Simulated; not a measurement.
Np31+, 62 electrons, occupied as [Kr] 4d10 4f14 5s2.

All-electron calculation, Dirac Kohn-Sham, exchange-only PBE, spin-unpolarised, spherical densities, finite nucleus; Fermi nuclear charge, rms radius 5.7436 fm. Program: a radial shooting solver on a logarithmic mesh with Libxc functionals.

Energy parts (hartree):
| part | energy |
|---|---|
| total | -28423.2291 |
| kinetic | 35042.4245 |
| electron-nucleus | -71436.1828 |
| Hartree | 8419.5358 |
| exchange | -449.0066 |

Orbitals (lengths in bohr, moments of r in powers of bohr; <r^-3> diverges for s and p1/2; r(90%) holds 90 % of the orbital's charge):
\begin{tabular}{lrrrrr}
orbital & occ. & eigenvalue (hartree) & <r^-3> & r(90%) & <r^2> \\ \hline
1s1/2 & 2 & -4397.511 & - & 0.0249 & 0.0002542 \\
2s1/2 & 2 & -851.8223 & - & 0.0880 & 0.003734 \\
2p1/2 & 2 & -823.8977 & - & 0.0761 & 0.002563 \\
2p3/2 & 4 & -675.3362 & 36790 & 0.0899 & 0.003725 \\
3s1/2 & 2 & -239.8371 & - & 0.214 & 0.02410 \\
3p1/2 & 2 & -226.9483 & - & 0.205 & 0.02159 \\
3p3/2 & 4 & -192.5073 & 9202 & 0.231 & 0.02766 \\
3d3/2 & 4 & -171.8891 & 1642 & 0.206 & 0.02069 \\
3d5/2 & 6 & -164.9207 & 1256 & 0.213 & 0.02230 \\
4s1/2 & 2 & -84.57015 & - & 0.446 & 0.1099 \\
4p1/2 & 2 & -78.68459 & - & 0.448 & 0.1090 \\
4p3/2 & 4 & -69.45543 & 2507 & 0.496 & 0.1346 \\
4d3/2 & 4 & -60.01504 & 424.3 & 0.500 & 0.1319 \\
4d5/2 & 6 & -58.29129 & 316.7 & 0.514 & 0.1396 \\
4f5/2 & 6 & -45.90120 & 80.56 & 0.508 & 0.1272 \\
4f7/2 & 8 & -45.43170 & 75.46 & 0.514 & 0.1306 \\
5s1/2 & 2 & -40.37199 & - & 0.837 & 0.4015 \\
\end{tabular}

The highest occupied level is 5s1/2 at -1098.6 eV. The electron density at the nucleus is 6.757e+06 e/bohr^3.

Cost: the run behind this took 0.1 s of wall time on one thread (processor not recorded).
